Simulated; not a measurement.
Results of a calculation; reference values are marked as such.
The magnesium ion Mg2+, configuration [Ne] (the NIST ground configuration). Level of theory: non-relativistic Kohn-Sham, r2SCAN, spin-unpolarised, spherical densities, point nucleus; meta-GGA in the generalised Kohn-Sham scheme (a radial shooting solver on a logarithmic mesh with Libxc functionals).

Unscreened Slater integrals over Kohn-Sham orbitals (hartree).

\begin{tabular}{lr}
integral & value \\ \hline
F0(2p,2p) & 1.3548 \\
F2(2p,2p) & 0.61405 \\
F0(2p,2s) & 1.3245 \\
G1(2p,2s) & 0.79691 \\
F0(2p,1s) & 1.9337 \\
G1(2p,1s) & 0.23826 \\
F0(2s,2s) & 1.3083 \\
F0(2s,1s) & 1.8573 \\
G0(2s,1s) & 0.14298 \\
F0(1s,1s) & 7.1930 \\
\end{tabular}

Timing: the calculation behind this took 0.04 s of wall time on one thread of Arm Neoverse V2. The host was shared with other jobs.
